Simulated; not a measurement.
The numbers below are computed, except where a source is named.
Valence configurations of Db3+ (all share [Rn]). Code: a radial shooting solver on a logarithmic mesh with Libxc functionals. Model: scalar-relativistic Kohn-Sham, LDA (Slater exchange, Perdew-Wang correlation), spin-polarised, spherical densities, finite nucleus; open shells are filled with parallel spins first (spin-orbit coupling, left out, can overturn this in heavy ions); Fermi nuclear charge, rms radius 5.96 fm (estimated from 0.836 A^(1/3) + 0.57 fm). Energies are relative to 5f14 6d2; eigenvalues in eV for spin up.

| valence | E (eV) | moment (Bohr magnetons) | e(5f) | e(6d) | e(7p) | e(7s) |
|---|---|---|---|---|---|---|
| 5f14 6d2 | 0.000 | 2 | -50.983 | -28.292 | - | - |
| 5f13 6d3 | 24.198 | 4 | -57.092 | -30.204 | - | - |
| 5f13 6d2 7s1 | 24.055 | 4 | -59.253 | -31.602 | - | -31.582 |
| 5f13 6d2.5 7s0.5 | 24.086 | 4 | -58.168 | -30.905 | - | -31.055 |
| 5f14 6d1 7s1 | -0.942 | 2 | -53.051 | -29.642 | - | -30.452 |
| 5f14 6d1 7p1 | 8.768 | 2 | -54.868 | -30.964 | -21.772 | - |
| 5f14 7p2 | 18.467 | 2 | -58.740 | - | -23.290 | - |
| 5f13 6d2 7p1 | 34.254 | 4 | -61.053 | -32.953 | -22.412 | - |
| 5f13.5 6d2 7p0.5 | 16.274 | 3 | -55.998 | -30.638 | -21.248 | - |
| 5f12 6d2 7p2 | 75.665 | 6 | -71.307 | -37.575 | -24.483 | - |

NIST lists [Rn] 5f14 6d2 as the ground configuration; this level of theory puts 5f14 6d1 7s1 lower, by 0.942 eV. The energies are those of spherical high-spin densities, not of single terms.

Timing: 10 timed runs behind this needed 0.37 to 0.4 s of wall time each (median 0.38 s), on one thread (processor not recorded).
